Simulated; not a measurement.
A set of 12 reactions (redistribution), with CCSD(T)/CBS values in kJ/mol:

```
                                                                                                   reaction      ΔE
                                `[SiH3][GeH2][SH]` + `C[SiH2][GaH2]` → `C[SiH2][GeH2][SH]` + `[SiH3][GaH2]`    -7.5
`C[N](C)[Cd][OH]` + `C[N](C)[Hf]([OH])([Cl])[N](C)C` → `[OH][Cd][Cl]` + `C[N](C)[Hf]([OH])([N](C)C)[N](C)C`   -25.6
                                           `CC[Si](F)(F)F` + `CS[BH][GeH3]` → `F[Si](F)(F)[GeH3]` + `CCBSC`    10.1
                  `[NH2][AlH][SiH](F)[SiH3]` + `[SiH3][SiH3]` → `F[SiH]([SiH3])[SiH3]` + `[NH2][AlH][SiH3]`    -1.1
                              `OB[SiH2][AlH2]` + `O[SiH2]N[SiH2]Cl` → `[AlH2][SiH2][SiH2]Cl` + `OBN[SiH2]O`   -81.5
                                          `C[Si](S)(Cl)Cl` + `O=C[SiH2]F` → `C[Si](S)(Cl)C=O` + `F[SiH2]Cl`   -11.9
                                      `OP[SiH2][SiH3]` + `CC[NH][SnH3]` → `CC[SiH2]PO` + `[SiH3][NH][SnH3]`  -120.7
                                  `C[SiH](N)[SiH2]O` + `NC(O)O[SiH3]` → `C[SiH](N)[SiH2]N` + `OC(O)O[SiH3]`    37.9
    `[OH][Hf]([Cl])([Cl])[Cl]` + `[F][GeH]([F])[GeH3]` → `[OH][Hf]([F])([Cl])[Cl]` + `[F][GeH]([Cl])[GeH3]`   -26.1
                                              `C#CN[AsH][SiH3]` + `O[SiH3]` → `O[AsH][SiH3]` + `C#CN[SiH3]`    35.9
                                            `C[SiH](O)C=O` + `C[SiH](S)Cl` → `C[SiH](O)Cl` + `C[SiH](S)C=O`    -6.5
                                                  `OP[SiH3]` + `C=N[SiH](N)O` → `C=N[SiH](N)[SiH3]` + `OPO`    88.3
```

Computed with an electronic-structure code on PBE0-D4/def2-TZVP structures; ΔE is electronic, products minus reactants. CBS: MP2 limit from def2 TZ/QZ plus the TZ coupled-cluster correction, frozen cores. This one scheme is used for every species. Functionals use def2-TZVPP. B3LYP here is the variant with VWN-RPA as its local correlation; programs differ in this. def2 core potentials past Kr. For As, Cd, Ga, Ge, Hf, Sn outer-core shells are correlated without core-valence functions, which leaves a few kJ/mol of doubt a bond. Scalar relativity is left out up to krypton. One conformer a species, not always the lowest. Close contacts that the SMILES don't draw, and that count in the energies: Cl···Al 2.53 Å in `[AlH2][SiH2][SiH2]Cl`.

(1) Give the mean, mean absolute and largest difference (level minus CCSD(T)/CBS, kJ/mol) for: PBE0-D4, ωB97X-V, ωB97M-V, B2PLYP, PBE, PBE0, B3LYP, SCS-MP2/def2-TZVPP, CCSD/def2-TZVPP, CCSD(T)/def2-TZVPP, HF/def2-QZVPP, SCS-MP2/def2-QZVPP, MP2/CBS(def2), CCSD/CBS(def2). (Best estimate.)

The largest T1 diagnostic in the set is 0.015, for `C[N](C)[Cd][OH]` (customary mark 0.02).

CCSD(T)/CBS is a level of theory with its own doubt, and the functionals carry their triple-zeta basis error, so these figures describe this set and don't rank the functionals.

Answers

(1) The program gave:
| level | mean | mean absolute | largest |
| --- | --- | --- | --- |
| PBE0-D4 | -1.3 | 4.5 | 14.8 |
| ωB97X-V | -1.2 | 2.4 | -5.5 |
| ωB97M-V | -1.9 | 2.2 | -5.3 |
| B2PLYP | 0.8 | 2.1 | 9.7 |
| PBE | -0.2 | 7.2 | 26.6 |
| PBE0 | -0.5 | 4.8 | 17.3 |
| B3LYP | 0.6 | 4.0 | 9.1 |
| SCS-MP2/def2-TZVPP | 1.3 | 2.7 | 9.4 |
| CCSD/def2-TZVPP | 0.5 | 1.0 | 4.7 |
| CCSD(T)/def2-TZVPP | 0.6 | 1.3 | 4.9 |
| HF/def2-QZVPP | -0.1 | 6.2 | 22.3 |
| SCS-MP2/def2-QZVPP | 0.9 | 2.6 | -9.4 |
| MP2/CBS(def2) | 0.7 | 2.8 | -11.2 |
| CCSD/CBS(def2) | -0.1 | 1.1 | 3.8 |

Wall times of runs on species here (4 to 30 atoms): PBE0-D4/def2-TZVPP single point (48 runs), 1 to 6 s each on 2 to 11 threads, plus one NVIDIA H100 GPU for 3 of the runs; wB97X-V/def2-TZVPP single point (48 runs), 3 to 14 s each on 2 to 11 threads, plus one NVIDIA H100 GPU for 3 of the runs; wB97M-V/def2-TZVPP single point (48 runs), 3.9 to 20 s each on 2 to 11 threads, plus one NVIDIA H100 GPU for 3 of the runs; MP2/def2-QZVPP single point (46 runs), 4.3 to 48 s each on 2 to 11 threads, plus one NVIDIA H100 GPU for 4 of the runs; PBE0-D4/def2-TZVP relaxation (48 runs), 6 s to 2.6 min each on 2 to 11 threads, plus one NVIDIA H100 GPU for 4 of the runs; CCSD(T)/def2-TZVPP single point (48 runs), 3.1 s to 11 min each on 2 to 11 threads, plus one NVIDIA H100 GPU for 5 of the runs. They ran on various AMD EPYC, Arm Neoverse and Intel Xeon processors (where recorded). Some hosts and some GPUs were shared, and the program was a development build.
